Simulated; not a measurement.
Reactions of `[OH][InH][NH][SiH3]`.

Isolated molecules relaxed with PBE0-D4/def2-TZVP; ΔE leaves out vibrations. CCSD(T)/CBS adds triple-zeta CCSD(T) − MP2 to the extrapolated MP2 energy (def2 sets, frozen cores). This one scheme is used for every species. DFT in def2-TZVPP. def2 core potentials past Kr. For Br, In, Mg outer-core shells are correlated without core-valence functions, which leaves a few kJ/mol of doubt a bond. Scalar relativity is left out up to krypton. One conformer a species, not always the lowest.

```
                                                                                             reaction  CCSD(T)/CBS(def2) (kJ/mol)
                             `[OH][InH][NH][SiH3]` + `OB[SiH3]` → `[SiH3]BO[SiH3]` + `[NH2][InH][OH]`                         -20
                                             `[OH][InH][NH][SiH3]` + H–F → `[OH][InH][F]` + `N[SiH3]`                           ?
                                           `[OH][InH][NH][SiH3]` + NH₃ → `[NH2][InH][OH]` + `N[SiH3]`                          21
                                       `[OH][InH][NH][SiH3]` + `CSS` → `CSS[SiH3]` + `[NH2][InH][OH]`                           2
                                                `[OH][InH][NH][SiH3]` + H₂ → `[OH][InH2]` + `N[SiH3]`                          17
`[OH][InH][NH][SiH3]` + `[OH][In]([Cl])[O][SiH3]` → `[SiH3][O][In]([Cl])[O][SiH3]` + `[NH2][InH][OH]`                         -40
                                 `[OH][InH][NH][SiH3]` + `OC(O)O` → `OC(O)O[SiH3]` + `[NH2][InH][OH]`                         -24
                      `[OH][InH][NH][SiH3]` + `C[S][Mg][OH]` → `C[S][Mg][O][SiH3]` + `[NH2][InH][OH]`                         -62
                                                  `[OH][InH][NH][SiH3]` → `[NH2][InH][OH]` + `[SiH2]`                           ?
                                            `[OH][InH][NH][SiH3]` + HBr → `[OH][InH][Br]` + `N[SiH3]`                           ?
```

Question: Fill in the missing values. (Best estimate.)

Answer: the program gave: `[OH][InH][NH][SiH3]` + H–F → `[OH][InH][F]` + `N[SiH3]`: -26.7 kJ/mol; `[OH][InH][NH][SiH3]` → `[NH2][InH][OH]` + `[SiH2]`: +297.1 kJ/mol; `[OH][InH][NH][SiH3]` + HBr → `[OH][InH][Br]` + `N[SiH3]`: -104.2 kJ/mol.

Largest T1 diagnostic: 0.017, for `[OH][InH][F]`.

Wall times of runs on species here (2 to 12 atoms): PBE0-D4/def2-TZVPP single point (21 runs), 0.05 to 18 s each on 2 to 4 threads; CCSD(T)/def2-TZVPP single point (21 runs), 0.1 s to 9.7 min each on 2 to 4 threads, plus one NVIDIA H100 GPU for 4 of the runs; PBE0-D4/def2-TZVP relaxation (21 runs), 0.15 s to 3.7 min each on 2 to 4 threads, plus one NVIDIA H100 GPU for 2 of the runs; PBE0-D4/def2-TZVP vibrational analysis (18 runs), 0.15 s to 4.5 min each on 2 to 4 threads, plus one NVIDIA H100 GPU for one of the runs. They ran on various AMD EPYC, Arm Neoverse and Intel Xeon processors (where recorded). Some hosts and some GPUs were shared, so the times are rough. The program was a development build.
